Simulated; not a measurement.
Values are calculated unless marked as measured or tabulated.
Ho+, configuration [Xe] 4f11 5d1 (not the ground configuration). Level of theory: scalar-relativistic Kohn-Sham, SCAN, spin-polarised, spherical densities, finite nucleus; open shells are filled with parallel spins first (spin-orbit coupling, left out, can overturn this in heavy ions); meta-GGA in the generalised Kohn-Sham scheme; Fermi nuclear charge, rms radius 5.2022 fm (a radial shooting solver on a logarithmic mesh with Libxc functionals).

X-ray form factor f0, the Fourier transform of the density (f0(0) = 66):

sin(theta)/lambda (1/angstrom)  f0 (electrons)
0.05                                    65.130
0.1                                     62.833
0.15                                    59.690
0.2                                     56.162
0.25                                    52.567
0.3                                     49.109
0.4                                     42.969
0.5                                     37.895
0.6                                     33.651
0.8                                     26.937
1                                       22.143
1.25                                    18.282
1.5                                     15.853
2                                       12.341

Cost: the run behind this took 0.36 s of wall time on one thread (processor not recorded).
